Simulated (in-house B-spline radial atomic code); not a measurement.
## The neptunium ion Np⁴⁺: [Xe] 4f14 5d10 5f4 6s1 6p6 (with a hole in an inner shell)

Level of theory: Dirac-Hartree-Fock, average of configuration, Fermi nucleus of rms radius 5.74355 fm; calculated with an all-electron radial atomic-structure program (B-spline basis).

Effective charges: Z_r = [3n² - l(l+1)]/(2<r>) from the radius, Z_e = n√(-2ε) from the energy, and Slater's rules. Values are occupation-weighted means over j. An effective charge above Z reflects the relativistic contraction of the inner shells.

```json
{"shell": "1s", "electrons": "2", "ε (eV)": "-119580", "<r> (bohr)": "0.01344", "Z_r": "111.61", "Z_e": "93.75", "Slater": "92.70"}
{"shell": "2s", "electrons": "2", "ε (eV)": "-22649", "<r> (bohr)": "0.05559", "Z_r": "107.93", "Z_e": "81.60", "Slater": "88.85"}
{"shell": "2p", "electrons": "6", "ε (eV)": "-19127", "<r> (bohr)": "0.05189", "Z_r": "96.36", "Z_e": "74.99", "Slater": "88.85"}
{"shell": "3s", "electrons": "2", "ε (eV)": "-5852.7", "<r> (bohr)": "0.1447", "Z_r": "93.31", "Z_e": "62.22", "Slater": "81.75"}
{"shell": "3p", "electrons": "6", "ε (eV)": "-4848.5", "<r> (bohr)": "0.1483", "Z_r": "84.29", "Z_e": "56.63", "Slater": "81.75"}
{"shell": "3d", "electrons": "10", "ε (eV)": "-3831", "<r> (bohr)": "0.1366", "Z_r": "76.87", "Z_e": "50.34", "Slater": "71.85"}
{"shell": "4s", "electrons": "2", "ε (eV)": "-1576.4", "<r> (bohr)": "0.3143", "Z_r": "76.35", "Z_e": "43.06", "Slater": "65.25"}
{"shell": "4p", "electrons": "6", "ε (eV)": "-1238.7", "<r> (bohr)": "0.3362", "Z_r": "68.42", "Z_e": "38.17", "Slater": "65.25"}
{"shell": "4d", "electrons": "10", "ε (eV)": "-854.89", "<r> (bohr)": "0.351", "Z_r": "59.83", "Z_e": "31.71", "Slater": "53.85"}
{"shell": "4f", "electrons": "14", "ε (eV)": "-470.17", "<r> (bohr)": "0.3472", "Z_r": "51.85", "Z_e": "23.51", "Slater": "42.45"}
{"shell": "5s", "electrons": "2", "ε (eV)": "-396.66", "<r> (bohr)": "0.6585", "Z_r": "56.95", "Z_e": "27.00", "Slater": "35.35"}
{"shell": "5p", "electrons": "6", "ε (eV)": "-287.83", "<r> (bohr)": "0.7328", "Z_r": "49.81", "Z_e": "23.00", "Slater": "35.35"}
{"shell": "5d", "electrons": "10", "ε (eV)": "-157.49", "<r> (bohr)": "0.863", "Z_r": "39.98", "Z_e": "17.01", "Slater": "21.85"}
{"shell": "6s", "electrons": "1", "ε (eV)": "-97.47", "<r> (bohr)": "1.436", "Z_r": "37.59", "Z_e": "16.06", "Slater": "12.20"}
{"shell": "6p", "electrons": "6", "ε (eV)": "-64.976", "<r> (bohr)": "1.706", "Z_r": "31.07", "Z_e": "13.11", "Slater": "12.20"}
{"shell": "5f", "electrons": "4", "ε (eV)": "-47.4", "<r> (bohr)": "1.272", "Z_r": "24.77", "Z_e": "9.33", "Slater": "13.95"}
```

The least bound orbital is 5f7/2 at -46.98 eV, while the most diffuse is 6p3/2 (<r> = 1.771 bohr against 1.283 bohr): energy order and size order differ. The part-filled 6s shell lies below the filled 6p shell in orbital energy.

Spin-orbit splittings of the orbital energies (j = l + 1/2 above j = l - 1/2 when positive): 2p 4044 eV, 3p 943.8 eV, 3d 188.9 eV, 4p 250.5 eV, 4d 46.25 eV, 4f 12 eV, 5p 59.79 eV, 5d 9.156 eV, 6p 11.19 eV, 5f 0.9735 eV.

For the 1s electron the small component carries 13.1 % of the norm, the zero-frequency Breit interaction raises the level by 530.6 eV, self-energy by 365.8 eV, and vacuum polarisation lowers it by 92.7 eV.

The calculation behind this took 1.2 s of wall time on one thread (processor not recorded).
